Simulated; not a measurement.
Results of a calculation; reference values are marked as such.
Mg3+, configuration [He] 2s1 2p5 3p1 (not the ground configuration). Code: a radial shooting solver on a logarithmic mesh with Libxc functionals. Model: scalar-relativistic Kohn-Sham, TASK exchange with Perdew-Wang LDA correlation, spin-unpolarised, spherical densities, finite nucleus; meta-GGA in the generalised Kohn-Sham scheme; Fermi nuclear charge, rms radius 3.057 fm.

Normalised radial functions P(r) = r R(r), r in bohr:

r,1s,2s,2p
0.008505,0.6224,0.1697,0.0041
0.01219,0.8524,0.2321,0.0083
0.01733,1.1382,0.3091,0.0162
0.02484,1.4893,0.4022,0.0317
0.03561,1.8751,0.5004,0.0609
0.05063,2.2277,0.5793,0.1127
0.07258,2.4613,0.6009,0.2043
0.104,2.4381,0.5014,0.3528
0.1479,2.0829,0.2282,0.5631
0.212,1.4353,-0.2413,0.8296
0.3015,0.7481,-0.7947,1.0878
0.4321,0.2569,-1.2178,1.2314
0.6193,0.0495,-1.2489,1.1339
0.8806,0.0046,-0.8841,0.8029
1.262,0.0001,-0.3916,0.3886
1.809,0.0000,-0.0934,0.1127
2.572,0.0000,-0.0127,0.0203
3.687,0.0000,-0.0006,0.0015
5.243,0.0000,0.0000,0.0000
7.515,0.0000,0.0000,0.0000

1s: eigenvalue -1353.2 eV, 0 radial nodes, <r> = 0.131 bohr, 90 % of the charge inside 0.234 bohr. 2s: eigenvalue -150.93 eV, 1 radial node at r = 0.179 bohr, <r> = 0.650 bohr, 90 % of the charge inside 1.02 bohr. 2p: eigenvalue -116.34 eV, 0 radial nodes, <r> = 0.610 bohr, 90 % of the charge inside 1.01 bohr.

The calculation behind this took 0.28 s (wall time) on one thread (processor not recorded).
